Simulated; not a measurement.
All-electron atom: Cs4+ in [Kr] 4d10 5s1.5 5p3 4f0.5 (fractional occupations, a model configuration).

Method: scalar-relativistic Kohn-Sham, RPBE, spin-polarised, spherical densities, point nucleus; open shells are filled with parallel spins first (spin-orbit coupling, left out, can overturn this in heavy ions); computed with a radial shooting solver on a logarithmic mesh with Libxc functionals.

Energy parts (hartree):
| part | energy |
|---|---|
| total | -7782.8713 |
| kinetic | 8200.7103 |
| electron-nucleus | -18755.5029 |
| Hartree | 2963.1316 |
| exchange-correlation | -191.2102 |

Orbitals (lengths in bohr, moments of r in powers of bohr):
orbital  occ.  eigenvalue (hartree)   <1/r>      <r^2>
1s up       1             -1317.309   59.41  0.0009248
1s down     1             -1317.301   59.41  0.0009248
2s up       1             -207.9651   13.65    0.01483
2s down     1             -207.9615   13.65    0.01483
2p up       3             -186.6960   13.00    0.01177
2p down     3             -186.6899   13.00    0.01177
3s up       1             -44.46790   4.919     0.1021
3s down     1             -44.45906   4.919     0.1021
3p up       3             -37.62481   4.669     0.1022
3p down     3             -37.61509   4.670     0.1022
3d up       5             -27.59187   4.424    0.08834
3d down     5             -27.58302   4.425    0.08830
4s up       1              -9.64853   2.016     0.5448
4s down     1              -9.62484   2.016     0.5440
4p up       3              -7.46203   1.854     0.6224
4p down     3              -7.43684   1.855     0.6196
4d up       5              -4.28103   1.583     0.8134
4d down     5              -4.24599   1.592     0.7993
5s up       1              -2.46918  0.7976      3.016
5s down   0.5              -2.31616  0.8023      3.032
5p up       3              -1.91815  0.7009      3.835
5p down     0              -1.76641  0.6930      3.964
5d up       0              -1.18114  0.5404      6.432
4f up     0.5              -1.14047  0.9312      2.589
5d down     0              -1.06314  0.5129      6.958
4f down     0              -1.04753  0.9691      2.448
6s up       0              -1.00349  0.3867      12.57

The highest occupied level is 4f up at -31.034 eV. The configuration is held as typed, so some empty levels lie below it. Summed over all electrons, <r^2> = 32.01 bohr^2, which gives a Langevin (diamagnetic) susceptibility term of -25.4 x 10^-6 cm^3/mol. The density falls to 0.001 e/bohr^3 at r = 3.43 bohr.

Cost: the calculation behind this needed 0.24 s of wall time on one thread (processor not recorded).
